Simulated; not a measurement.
Consider the formal exchange of groups at the Si–C bond: `FC([SiH3])O[SiH3]` + `CO[SiH2]N` → `CO[SiH](N)[SiH3]` + `FCO[SiH3]`.

Program: an electronic-structure code. Geometries: PBE0-D4/def2-TZVP. ΔE: electronic, gas phase. CCSD(T)/CBS is the MP2 limit (def2-TZVPP, def2-QZVPP) plus CCSD(T) − MP2 in def2-TZVPP, frozen cores. This one scheme is used for every species. DFT in def2-TZVPP. B3LYP here is the variant with VWN-RPA as its local correlation; programs differ in this. Each species was taken in one conformer, which may not be the lowest.

`FC([SiH3])O[SiH3]`:

```xyz
12

F    -0.935    1.367   -0.495
C    -0.299    0.127   -0.541
Si   -1.623   -1.246   -0.694
O     0.424   -0.063    0.618
Si    1.694    0.905    1.081
H     0.371    0.179   -1.413
H    -0.928   -2.554   -0.798
H    -2.425   -1.004   -1.920
H    -2.483   -1.205    0.512
H     1.221    2.149    1.733
H     2.484    0.097    2.038
H     2.500    1.247   -0.122
```

`CO[SiH2]N`:

Cartesian coordinates in Å:
```
C -1.283 0.984 -0.618
O -0.561 0.841 0.581
Si 0.334 -0.495 0.926
N 1.642 -0.824 -0.119
H -0.614 1.035 -1.485
H -1.984 0.153 -0.769
H -1.856 1.912 -0.568
H -0.537 -1.699 0.844
H 0.838 -0.220 2.289
H 1.555 -1.437 -0.911
H 2.465 -0.249 -0.170
```

`CO[SiH](N)[SiH3]`:

Cartesian coordinates in Å:
```
C -1.706 -0.795 0.871
O -1.428 0.511 0.432
Si -0.078 0.900 -0.433
N 0.059 0.199 -1.987
Si 1.861 0.238 0.718
H -2.613 -0.770 1.478
H -1.871 -1.476 0.029
H -0.893 -1.199 1.488
H -0.207 2.367 -0.597
H 0.477 -0.702 -2.138
H -0.516 0.485 -2.763
H 3.021 1.074 0.304
H 1.702 0.351 2.194
H 2.193 -1.183 0.404
```

`FCO[SiH3]`:

Cartesian coordinates in Å:
```
F 1.525 -1.036 0.709
C 0.493 -0.287 1.231
O -0.598 -0.329 0.404
Si -0.612 0.273 -1.142
H 0.219 -0.726 2.193
H 0.876 0.734 1.351
H 0.138 1.559 -1.170
H -2.039 0.488 -1.473
H -0.002 -0.676 -2.103
```

```tsv
level	ΔE (kJ/mol)	difference from CCSD(T)/CBS
PBE-D4	-33.5	-10.9
r2SCAN-D4	-27.1	-4.5
PBE0-D4	-33.3	-10.7
B3LYP-D4	-23.0	-0.4
ωB97X-V	-23.2	-0.6
B2PLYP	-19.7	2.9
PBE	-31.6	-9.0
r2SCAN	-26.5	-3.9
PBE0	-31.6	-9.0
HF/def2-TZVPP	-16.6	6.0
SCS-MP2/def2-TZVPP	-17.7	4.9
CCSD/def2-TZVPP	-22.8	-0.2
CCSD(T)/def2-TZVPP	-23.6	-1.0
HF/def2-QZVPP	-15.8	6.8
MP2/CBS(def2)	-19.1	3.5
CCSD/CBS(def2)	-21.7	0.9
CCSD(T)/CBS	-22.6	0
```

Largest T1 diagnostic among the species: 0.012.

In def2-TZVPP, CCSD(T) changes the Hartree–Fock value by −7.0 kJ/mol (the triples alone add −0.9 kJ/mol) and MP2 changes it by −3.6 kJ/mol.

CCSD(T)/CBS has its own doubt, a few kJ/mol and more with outer-core shells, so smaller differences from it don't rank the levels.

Wall times of runs on species here (9 to 14 atoms): PBE-D4/def2-TZVPP single point (4 runs), 2.9 to 3.3 s each on 2 to 4 threads, plus one NVIDIA H100 GPU for one of the runs; B3LYP-D4/def2-TZVPP single point (4 runs), 2.6 to 5.5 s each on 2 to 4 threads, plus one NVIDIA H100 GPU for one of the runs; wB97X-V/def2-TZVPP single point (4 runs), 3.8 to 9.5 s each on 2 to 4 threads, plus one NVIDIA H100 GPU for one of the runs; CCSD(T)/def2-QZVPP single point, 20 s on one NVIDIA H100 GPU, with 2 threads; PBE0-D4/def2-TZVP relaxation (4 runs), 24 to 47 s each on 2 to 4 threads, plus one NVIDIA H100 GPU for 2 of the runs; PBE0-D4/def2-TZVP vibrational analysis, 2 min on 2 threads. They ran on AMD EPYC 7R13 or Arm Neoverse V1. The hosts and some GPUs were shared with other jobs. The program was a development build.
